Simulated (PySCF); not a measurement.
PySCF input for C₄H₄OSe, SMILES [Se]1CC(=O)C1=C, r2SCAN/def2-TZVP. Geometry: B3LYP-D3(BJ)/def2-SVP. This is a generated structure with no PubChem entry under its InChIKey; it may be hypothetical.

```python
import numpy as np
from pyscf import gto, scf, dft, lo
from pyscf.data import radii
from pyscf.prop.polarizability import rks as pol

mol = gto.M(
    atom='''
    C     2.00885492    1.12552877    0.00000000
    C     0.78476554    0.59021443    0.00000000
    Se    0.04210886   -1.19334640   -0.00000000
    C    -1.51112835    0.06678094   -0.00000000
    C    -0.55350393    1.26928528   -0.00000000
    O    -0.81948021    2.43991008   -0.00000000
    H     2.10341868    2.21573578   -0.00000001
    H     2.92007592    0.52348046    0.00000000
    H    -2.13664161    0.00221210    0.90183510
    H    -2.13664161    0.00221210   -0.90183509
    ''',
    basis='def2-TZVP',
    charge=0,
    spin=0,
    symmetry=True,
    max_memory=1600,
    verbose=4,
)
mf = dft.RKS(mol, xc='r2scan').density_fit(auxbasis='def2-universal-jkfit')
mf.grids.level = 4
mf.conv_tol = 1e-10
mf.max_cycle = 100
mf.kernel()
mf.analyze()

# [left out here: the lines that compute and print the populations, bond orders and multipoles]
```

It prints:

```
[...]
MO #191 (A" #65), energy= 3.89963156276866 occ= 0
MO #192 (A' #127), energy= 3.99388338967107 occ= 0
MO #193 (A" #66), energy= 4.02774631439179 occ= 0
MO #194 (A' #128), energy= 4.08898865598979 occ= 0
MO #195 (A' #129), energy= 4.11367952000268 occ= 0
MO #196 (A" #67), energy= 4.19972312875649 occ= 0
MO #197 (A' #130), energy= 4.22747143075562 occ= 0
MO #198 (A" #68), energy= 4.33922638441478 occ= 0
MO #199 (A' #131), energy= 4.37135282971196 occ= 0
MO #200 (A' #132), energy= 4.39178782057279 occ= 0
MO #201 (A' #133), energy= 4.46695269970014 occ= 0
MO #202 (A" #69), energy= 4.54476956093598 occ= 0
MO #203 (A' #134), energy= 4.5585336124525 occ= 0
MO #204 (A' #135), energy= 4.65074122911051 occ= 0
MO #205 (A' #136), energy= 4.72618523920318 occ= 0
MO #206 (A' #137), energy= 4.78222832544286 occ= 0
MO #207 (A' #138), energy= 4.89529879971999 occ= 0
MO #208 (A' #139), energy= 5.09648407878426 occ= 0
MO #209 (A' #140), energy= 5.18639907907764 occ= 0
MO #210 (A' #141), energy= 5.26413835094882 occ= 0
MO #211 (A" #70), energy= 5.26734793621817 occ= 0
MO #212 (A" #71), energy= 5.72107297596269 occ= 0
MO #213 (A' #142), energy= 5.79854997261697 occ= 0
MO #214 (A" #72), energy= 6.28530520258165 occ= 0
MO #215 (A" #73), energy= 6.42781858948759 occ= 0
MO #216 (A' #143), energy= 6.49896492526204 occ= 0
MO #217 (A' #144), energy= 6.58647351883371 occ= 0
MO #218 (A' #145), energy= 6.73508188686329 occ= 0
MO #219 (A" #74), energy= 6.91170722681259 occ= 0
MO #220 (A' #146), energy= 7.04789361896391 occ= 0
MO #221 (A' #147), energy= 7.08983294782193 occ= 0
MO #222 (A' #148), energy= 7.18991986073659 occ= 0
MO #223 (A' #149), energy= 22.2457927881981 occ= 0
MO #224 (A' #150), energy= 22.355323327606 occ= 0
MO #225 (A' #151), energy= 22.6784432876891 occ= 0
MO #226 (A' #152), energy= 23.2576561100182 occ= 0
MO #227 (A' #153), energy= 43.944962058339 occ= 0
 ** Mulliken pop on meta-lowdin orthogonal AOs  **
 ** Mulliken pop  **
pop of  0 C 1s            1.99990
pop of  0 C 2s            1.03549
pop of  0 C 3s            0.00387
pop of  0 C 4s            0.00098
pop of  0 C 5s            0.00010
pop of  0 C 2px           1.08243
pop of  0 C 2py           1.11930
pop of  0 C 2pz           0.98601
pop of  0 C 3px           0.00577
pop of  0 C 3py           0.00419
pop of  0 C 3pz           0.00384
pop of  0 C 4px           0.00114
pop of  0 C 4py           0.00076
pop of  0 C 4pz           0.00015
pop of  0 C 3dxy          0.00164
pop of  0 C 3dyz          0.00009
pop of  0 C 3dz^2         0.00213
pop of  0 C 3dxz          0.00038
pop of  0 C 3dx2-y2       0.00137
pop of  0 C 4dxy          0.00032
pop of  0 C 4dyz          0.00004
pop of  0 C 4dz^2         0.00005
pop of  0 C 4dxz          0.00011
pop of  0 C 4dx2-y2       0.00030
pop of  0 C 4f-3          0.00113
pop of  0 C 4f-2          0.00000
pop of  0 C 4f-1          0.00051
pop of  0 C 4f+0          0.00026
pop of  0 C 4f+1          0.00051
pop of  0 C 4f+2          0.00003
pop of  0 C 4f+3          0.00017
pop of  1 C 1s            1.99991
pop of  1 C 2s            1.05794
pop of  1 C 3s            0.00476
pop of  1 C 4s            0.00155
pop of  1 C 5s            0.00018
pop of  1 C 2px           1.05442
pop of  1 C 2py           0.95222
pop of  1 C 2pz           1.03660
pop of  1 C 3px           0.00361
pop of  1 C 3py           0.00395
pop of  1 C 3pz           0.00127
pop of  1 C 4px           0.00121
pop of  1 C 4py           0.00149
pop of  1 C 4pz           0.00047
pop of  1 C 3dxy          0.00178
pop of  1 C 3dyz          0.00154
pop of  1 C 3dz^2         0.00238
pop of  1 C 3dxz          0.00076
pop of  1 C 3dx2-y2       0.00169
pop of  1 C 4dxy          0.00043
pop of  1 C 4dyz          0.00014
pop of  1 C 4dz^2         0.00038
pop of  1 C 4dxz          0.00019
pop of  1 C 4dx2-y2       0.00058
pop of  1 C 4f-3          0.00095
pop of  1 C 4f-2          0.00009
pop of  1 C 4f-1          0.00045
pop of  1 C 4f+0          0.00057
pop of  1 C 4f+1          0.00080
pop of  1 C 4f+2          0.00005
pop of  1 C 4f+3          0.00044
pop of  2 Se 1s           1.99997
pop of  2 Se 2s           1.99962
pop of  2 Se 3s           1.99884
pop of  2 Se 4s           1.80028
pop of  2 Se 5s           0.00280
pop of  2 Se 6s           0.00148
pop of  2 Se 2px          1.99998
pop of  2 Se 2py          1.99998
pop of  2 Se 2pz          1.99998
pop of  2 Se 3px          1.99980
pop of  2 Se 3py          1.99981
pop of  2 Se 3pz          1.99986
pop of  2 Se 4px          1.01025
pop of  2 Se 4py          1.17652
pop of  2 Se 4pz          1.85142
pop of  2 Se 5px          0.00713
pop of  2 Se 5py          0.00389
pop of  2 Se 5pz          0.00201
pop of  2 Se 6px          0.00068
pop of  2 Se 6py          0.00061
pop of  2 Se 6pz          0.00031
pop of  2 Se 3dxy         1.99973
pop of  2 Se 3dyz         1.99979
pop of  2 Se 3dz^2        1.99980
pop of  2 Se 3dxz         1.99981
pop of  2 Se 3dx2-y2      1.99975
pop of  2 Se 4dxy         0.00553
pop of  2 Se 4dyz         0.00389
pop of  2 Se 4dz^2        0.00327
pop of  2 Se 4dxz         0.00123
pop of  2 Se 4dx2-y2      0.00235
pop of  2 Se 5dxy         0.00048
pop of  2 Se 5dyz         0.00013
pop of  2 Se 5dz^2        0.00014
pop of  2 Se 5dxz         0.00015
pop of  2 Se 5dx2-y2      0.00058
pop of  2 Se 6dxy         0.00008
pop of  2 Se 6dyz         0.00004
pop of  2 Se 6dz^2        0.00005
pop of  2 Se 6dxz         0.00002
pop of  2 Se 6dx2-y2      0.00004
pop of  2 Se 4f-3         0.00008
pop of  2 Se 4f-2         0.00004
pop of  2 Se 4f-1         0.00050
pop of  2 Se 4f+0         0.00034
pop of  2 Se 4f+1         0.00017
pop of  2 Se 4f+2         0.00009
pop of  2 Se 4f+3         0.00015
pop of  3 C 1s            1.99991
pop of  3 C 2s            1.10924
pop of  3 C 3s            0.00297
pop of  3 C 4s            0.00257
pop of  3 C 5s            0.00017
pop of  3 C 2px           1.06894
pop of  3 C 2py           0.97256
pop of  3 C 2pz           1.15463
pop of  3 C 3px           0.00346
pop of  3 C 3py           0.00282
pop of  3 C 3pz           0.00190
pop of  3 C 4px           0.00084
pop of  3 C 4py           0.00122
pop of  3 C 4pz           0.00085
pop of  3 C 3dxy          0.00192
pop of  3 C 3dyz          0.00069
pop of  3 C 3dz^2         0.00202
pop of  3 C 3dxz          0.00144
pop of  3 C 3dx2-y2       0.00100
pop of  3 C 4dxy          0.00019
pop of  3 C 4dyz          0.00005
pop of  3 C 4dz^2         0.00031
pop of  3 C 4dxz          0.00045
pop of  3 C 4dx2-y2       0.00035
pop of  3 C 4f-3          0.00013
pop of  3 C 4f-2          0.00004
pop of  3 C 4f-1          0.00002
pop of  3 C 4f+0          0.00002
pop of  3 C 4f+1          0.00142
pop of  3 C 4f+2          0.00018
pop of  3 C 4f+3          0.00046
pop of  4 C 1s            1.99992
pop of  4 C 2s            0.94854
pop of  4 C 3s            0.00916
pop of  4 C 4s            0.00064
pop of  4 C 5s            0.00021
pop of  4 C 2px           0.98321
pop of  4 C 2py           0.88154
pop of  4 C 2pz           0.76030
pop of  4 C 3px           0.00622
pop of  4 C 3py           0.01243
pop of  4 C 3pz           0.00198
pop of  4 C 4px           0.00050
pop of  4 C 4py           0.00107
pop of  4 C 4pz           0.00020
pop of  4 C 3dxy          0.00429
pop of  4 C 3dyz          0.00234
pop of  4 C 3dz^2         0.00153
pop of  4 C 3dxz          0.00080
pop of  4 C 3dx2-y2       0.00218
pop of  4 C 4dxy          0.00088
pop of  4 C 4dyz          0.00040
pop of  4 C 4dz^2         0.00026
pop of  4 C 4dxz          0.00005
pop of  4 C 4dx2-y2       0.00074
pop of  4 C 4f-3          0.00102
pop of  4 C 4f-2          0.00008
pop of  4 C 4f-1          0.00105
pop of  4 C 4f+0          0.00054
pop of  4 C 4f+1          0.00040
pop of  4 C 4f+2          0.00020
pop of  4 C 4f+3          0.00077
pop of  5 O 1s            1.99995
pop of  5 O 2s            1.68458
pop of  5 O 3s            0.00911
pop of  5 O 4s            0.00055
pop of  5 O 5s            0.00006
pop of  5 O 2px           1.78776
pop of  5 O 2py           1.50858
pop of  5 O 2pz           1.35220
pop of  5 O 3px           0.00596
pop of  5 O 3py           0.00221
pop of  5 O 3pz           0.00158
pop of  5 O 4px           0.00028
pop of  5 O 4py           0.00016
pop of  5 O 4pz           0.00012
pop of  5 O 3dxy          0.00333
pop of  5 O 3dyz          0.00286
pop of  5 O 3dz^2         0.00227
pop of  5 O 3dxz          0.00017
pop of  5 O 3dx2-y2       0.00603
pop of  5 O 4dxy          0.00018
pop of  5 O 4dyz          0.00006
pop of  5 O 4dz^2         0.00017
pop of  5 O 4dxz          0.00001
pop of  5 O 4dx2-y2       0.00039
pop of  5 O 4f-3          0.00039
pop of  5 O 4f-2          0.00002
pop of  5 O 4f-1          0.00025
pop of  5 O 4f+0          0.00004
pop of  5 O 4f+1          0.00002
pop of  5 O 4f+2          0.00009
pop of  5 O 4f+3          0.00030
pop of  6 H 1s            0.83824
pop of  6 H 2s            0.00624
pop of  6 H 3s            0.00285
pop of  6 H 2px           0.00007
pop of  6 H 2py           0.00078
pop of  6 H 2pz           0.00036
pop of  7 H 1s            0.85051
pop of  7 H 2s            0.00579
pop of  7 H 3s            0.00265
pop of  7 H 2px           0.00059
pop of  7 H 2py           0.00025
pop of  7 H 2pz           0.00031
pop of  8 H 1s            0.84395
pop of  8 H 2s            0.00540
pop of  8 H 3s            0.00272
pop of  8 H 2px           0.00030
pop of  8 H 2py           0.00019
pop of  8 H 2pz           0.00052
pop of  9 H 1s            0.84395
pop of  9 H 2s            0.00540
pop of  9 H 3s            0.00272
pop of  9 H 2px           0.00030
pop of  9 H 2py           0.00019
pop of  9 H 2pz           0.00052
 [note: PySCF takes these on meta-Lowdin orbitals]
 ** Mulliken atomic charges  **
charge of    0C =     -0.25295
charge of    1C =     -0.13283
charge of    2Se =      0.12652
charge of    3C =     -0.33279
charge of    4C =      0.37656
charge of    5O =     -0.36968
charge of    6H =      0.15146
charge of    7H =      0.13990
charge of    8H =      0.14691
charge of    9H =      0.14691
Dipole moment(X, Y, Z, Debye):  0.28918, -1.37717,  0.00000
Mulliken charges [-0.2786 -0.0681  0.0441 -0.2239  0.2282 -0.2765  0.1554  0.1428  0.1383
  0.1383] spin [0. 0. 0. 0. 0. 0. 0. 0. 0. 0.]
lowdin charges [-0.1647 -0.3437  0.4756 -0.3216 -0.3575  0.1667  0.144   0.1316  0.1348
  0.1348] spin [0. 0. 0. 0. 0. 0. 0. 0. 0. 0.]
meta_lowdin charges [-0.253  -0.1328  0.1265 -0.3328  0.3766 -0.3697  0.1515  0.1399  0.1469
  0.1469] spin [0. 0. 0. 0. 0. 0. 0. 0. 0. 0.]
IAO charges [-0.3078 -0.1639  0.1642 -0.4162  0.3903 -0.3749  0.1816  0.1701  0.1783
  0.1783] spin [0. 0. 0. 0. 0. 0. 0. 0. 0. 0.]
bond order C1-C2: Mayer 1.720, Wiberg (Lowdin) 2.047
bond order C1-Se3: Mayer 0.123, Wiberg (Lowdin) 0.256
bond order C2-Se3: Mayer 1.092, Wiberg (Lowdin) 1.357
bond order C2-C4: Mayer -0.083, Wiberg (Lowdin) 0.258
bond order Se3-C4: Mayer 1.022, Wiberg (Lowdin) 1.273
bond order C1-C5: Mayer 0.021, Wiberg (Lowdin) 0.227
bond order C2-C5: Mayer 0.969, Wiberg (Lowdin) 1.170
bond order Se3-C5: Mayer 0.049, Wiberg (Lowdin) 0.288
bond order C4-C5: Mayer 0.982, Wiberg (Lowdin) 1.175
bond order C2-O6: Mayer -0.021, Wiberg (Lowdin) 0.168
bond order C4-O6: Mayer 0.009, Wiberg (Lowdin) 0.161
bond order C5-O6: Mayer 2.056, Wiberg (Lowdin) 2.699
bond order C1-H7: Mayer 0.938, Wiberg (Lowdin) 0.865
bond order C2-H7: Mayer 0.007, Wiberg (Lowdin) 0.126
bond order C1-H8: Mayer 0.954, Wiberg (Lowdin) 0.886
bond order C2-H8: Mayer -0.004, Wiberg (Lowdin) 0.120
bond order C4-H9: Mayer 0.935, Wiberg (Lowdin) 0.880
bond order C4-H10: Mayer 0.935, Wiberg (Lowdin) 0.880
dipole / D [ 0.2892 -1.3772  0.    ] traceless quadrupole (Buckingham) / D A [[10.5312  5.856  -0.    ]
 [ 5.856  -9.6531 -0.    ]
 [-0.     -0.     -0.8781]]
ESP charges [-0.5177  0.0048 -0.0071 -0.6207  0.5855 -0.4201  0.2186  0.2602  0.2483
  0.2483]
Isotropic polarizability 76.6198112066
Polarizability anisotropy 45.2182715705
 [note: in bohr^3, from the diagonal elements only; the xy element, 8.11 in this frame, is left out, so the full anisotropy is larger]
```

Self-consistency was reached.
